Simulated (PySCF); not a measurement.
## Assigning NMR signals

Cartesian coordinates in Å; atom numbers follow the order of the lines, from 1:
```xyz
8

Cu   -0.0082    0.0120   -2.7740
C    -0.0047    0.0052   -0.9160
N     0.0013   -0.0024    0.2503
C     0.0045   -0.0069    1.6559
H     0.2892    0.9859    2.0333
H     0.7243   -0.7509    2.0268
H    -0.9973   -0.2595    2.0322
H    -0.0091    0.0165   -4.3084
```

[PySCF 2.14.0 with density-fitted response routines: couplings computed with PBE/pcJ-1 (pcSseg-1 on Cu); B3LYP/pcSseg-1 (pcSseg-2 on Cu) with gauge-including orbitals; structure optimised with PBE0-D3(BJ)/def2-SVP; single conformer; relativity neglected; averaged over atoms made equivalent by symmetry, fast rotation or ring inversion; no solvent model]

Scale: TMS for ¹³C, ¹H (reference shieldings calculated alike).

Task: Assign these signals to the numbered atoms. ¹³C{¹H} NMR (computed): δ 145.1, 25.6.

Result: 
145.1 → C2, carbon bonded to Cu, N
25.6 → C4, carbon bonded to N, 3 H

Task: Assign these signals to the numbered atoms. ¹H NMR (400 MHz, computed): δ 3.20 (d, J = 1.1 Hz, 3H), 0.88 (q, J = 1.1 Hz, 1H).

Result: 
3.20 → H5/H6/H7, hydrogen on a carbon bonded to N
0.88 → H8, hydrogen on a Cu bonded to C

Multiplet labels drop couplings under 1 Hz and merge nearly equal ones. Shifts are as computed, not scaled to solution data. Of 1211 compounds with measured shifts, 218 miss one by over three times the rms of a fit or turn the order of signals round; such compounds aren't used in these exercises.

Wall times with 8 atoms in the input: B3LYP/pcSseg-1 Cu:pcSseg-2 NMR shielding, 9.4 s; PBE/pcJ-1 Cu:pcSseg-1 indirect spin-spin coupling, 21 s. They ran on one thread (processor not recorded). Each time covers all that its run computed.
